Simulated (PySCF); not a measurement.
Intended: FGa, charge -1, doublet, geometry from GFN2-xTB (such geometries of metal compounds can be far from the true shape) (a state made from the parent by changing its charge; the spin is typed, not shown lowest) (in this run its highest filled SCF level lies above zero, so its values depend strongly on the basis, on diffuse functions most of all), CAMB3LYP/6-31G (PySCF).

PySCF was given this input:
```python
from pyscf import gto, scf, dft

mol = gto.Mole()
mol.atom = '''
    Ga   -0.00000000   -0.00000000   -0.45205285
    F     0.00000000    0.00000000    1.55707092
'''
mol.basis = '6-31g'
mol.charge = -1
mol.spin = 1
mol.verbose = 4
mol.build()

mf = dft.UKS(mol)
mf.xc = 'camb3lyp'
mf.omega = 0.6236
mf.kernel()
```

What the program printed (banner, timings and long lists left out):

```
PySCF version 2.14.0

[INPUT] verbose = 4
[INPUT] num. atoms = 2
[INPUT] num. electrons = 41
[INPUT] charge = -1
[INPUT] spin (= nelec alpha-beta = 2S) = 1
[INPUT] symmetry False subgroup None
[INPUT] Mole.unit = angstrom
[INPUT] Symbol           X                Y                Z      unit          X                Y                Z       unit  Magmom
[INPUT]  1 Ga     0.000000000000   0.000000000000  -0.452052850000 AA    0.000000000000   0.000000000000  -0.854256080329 Bohr   0.0
[INPUT]  2 F      0.000000000000   0.000000000000   1.557070920000 AA    0.000000000000   0.000000000000   2.942437595325 Bohr   0.0

nuclear repulsion = 73.4849908458751
number of shells = 16
number of NR pGTOs = 112
number of NR cGTOs = 36
basis = 6-31g
ecp = {}

******** <class 'pyscf.dft.uks.UKS'> ********
method = UKS
initial guess = minao
damping factor = 0
level_shift factor = 0
DIIS = <class 'pyscf.scf.diis.CDIIS'>
diis_start_cycle = 1
diis_space = 8
diis_damp = 0
SCF conv_tol = 1e-09
SCF conv_tol_grad = None
SCF max_cycles = 50
direct_scf = True
direct_scf_tol = 1e-13
number electrons alpha = 21  beta = 20
XC library pyscf.dft.libxc version 7.1.2
    S. Lehtola, C. Steigemann, M. J. T. Oliveira, and M. A. L. Marques,  SoftwareX 7, 1–5 (2018)
XC functionals = camb3lyp
    T. Yanai, D. P. Tew, and N. C. Handy,  Chem. Phys. Lett. 393, 51 (2004)
radial grids:
    Treutler-Ahlrichs [JCP 102, 346 (1995); DOI:10.1063/1.469408] (M4) radial grids

becke partition: Becke, JCP 88, 2547 (1988); DOI:10.1063/1.454033
pruning grids: <function nwchem_prune>
grids dens level: 3
symmetrized grids: False
atomic radii adjust function: <function treutler_atomic_radii_adjust>
small_rho_cutoff = 0
Set gradient conv threshold to 3.16228e-05
tot grids = 35168
init E= -2023.62160981693

cycle= 1 E= -2024.29438967524  delta_E= -0.673  |g|= 0.552  |ddm|= 0.841
cycle= 2 E= -2024.02477676444  delta_E= 0.27  |g|= 1.04  |ddm|= 1.06
cycle= 3 E= -2024.41228474943  delta_E= -0.388  |g|= 0.0513  |ddm|= 0.672
cycle= 4 E= -2024.41334770021  delta_E= -0.00106  |g|= 0.0312  |ddm|= 0.0647
cycle= 5 E= -2024.41355237426  delta_E= -0.000205  |g|= 0.00395  |ddm|= 0.0185
cycle= 6 E= -2024.41357552412  delta_E= -2.31e-05  |g|= 0.000796  |ddm|= 0.0111
cycle= 7 E= -2024.41357697535  delta_E= -1.45e-06  |g|= 0.000184  |ddm|= 0.00287
cycle= 8 E= -2024.41357705118  delta_E= -7.58e-08  |g|= 3.61e-05  |ddm|= 0.000688
cycle= 9 E= -2024.41357705614  delta_E= -4.96e-09  |g|= 1.13e-05  |ddm|= 0.00019
cycle= 10 E= -2024.41357705667  delta_E= -5.24e-10  |g|= 2.57e-06  |ddm|= 6.87e-05
Extra cycle  E= -2024.41357705667  delta_E= -6.37e-12  |g|= 1.44e-06  |ddm|= 5.39e-06
converged SCF energy = -2024.41357705667  <S^2> = 0.75096343  2S+1 = 2.0009632
```

Find the mistake and give the fix.

Omega was given in inverse ångström, but PySCF reads inverse bohr. The run ends without an error, but with the wrong result: -2024.41358 Eh against -2024.45247 Eh for the correct input (24.40 kcal/mol). Mend: drop the line or give bohr^-1.
```diff
 mf.xc = 'camb3lyp'
-mf.omega = 0.6236
 mf.kernel()
```
